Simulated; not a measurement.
Reactions of BrF$_{3}$Si, SMILES `F[Si](F)(F)Br`.

Calculated with an electronic-structure code (gas phase, PBE0-D4/def2-TZVP geometries, no zero-point term in ΔE). CCSD(T)/CBS adds triple-zeta CCSD(T) − MP2 to the extrapolated MP2 energy (def2 sets, frozen cores). This one scheme is used for every species, atoms too. Functionals use def2-TZVPP. No spin–orbit coupling; open shells (•) take unrestricted orbitals. Spin–orbit coupling would lower the free atoms: a little for F, Si; clearly for Br. Bonds to Br are less sure, by a few kJ/mol each and by 10 to 20 or more in all where they break to atoms, as the def2 sets lack core-valence functions. Scalar relativity is left out up to krypton. Each species was taken in one conformer, which may not be the lowest.

```tsv
reaction	CCSD/CBS(def2) (kcal/mol)	HF/CBS(def2) (kcal/mol)	PBE0-D4 (kcal/mol)	PBE-D4 (kcal/mol)	CCSD(T)/CBS(def2) (kcal/mol)
`F[Si](F)(F)Br` + `O[SiH](O)O` → `O[SiH](O)O[Si](F)(F)F` + HBr	-12.8	-17.0	-10.5	-8.8	-12.1
`F[Si](F)(F)Br` + H–F → `F[Si](F)(F)F` + HBr	-15.2	-20.5	-12.9	-12.1	-14.5
`F[Si](F)(F)Br` + `F[Si](F)(F)S` → `F[Si](F)(F)S[Si](F)(F)F` + HBr	8.6	10.3	6.8	6.2	8.1
`F[Si](F)(F)Br` → Br• + `F[Si](F)F`•	104.8	76.8	102.2	101.5	106.9
`F[Si](F)(F)Br` + `BO` → `BO[Si](F)(F)Br` + H–F	9.8	11.1	10.4	11.4	9.7
`F[Si](F)(F)Br` + `C=CS` → `C=CS[Si](F)(F)F` + HBr	7.9	9.6	6.9	6.8	7.4
`F[Si](F)(F)Br` → `FBr` + `F[Si]F`	152.3	155.3	149.0	139.3	151.1
`F[Si](F)(F)Br` + `O[Si](Cl)(Cl)Cl` → `F[Si](F)(F)O[Si](Cl)(Cl)Cl` + HBr	-10.5	-14.5	-8.4	-6.6	-9.9
`F[Si](F)(F)Br` → F₂ + `F[Si]Br`	239.1	249.4	229.2	216.5	236.0
`F[Si](F)(F)Br` → Br• + 3 F• + Si•	504.1	380.2	498.3	512.6	513.2
```

Largest T1 diagnostic: 0.015, for `F[Si]F`.

Wall times of runs on species here (2 to 11 atoms): PBE-D4/def2-TZVPP single point (19 runs), 0.2 to 4.8 s each on 2 to 4 threads, plus one NVIDIA H100 GPU for 4 of the runs; PBE0-D4/def2-TZVP vibrational analysis (18 runs), 1.2 s to 3.1 min each on 2 to 4 threads, plus one NVIDIA H100 GPU for 3 of the runs. They ran on various AMD EPYC, Arm Neoverse and Intel Xeon processors (where recorded). Some hosts and some GPUs were shared, so the times are rough. The program was a development build.
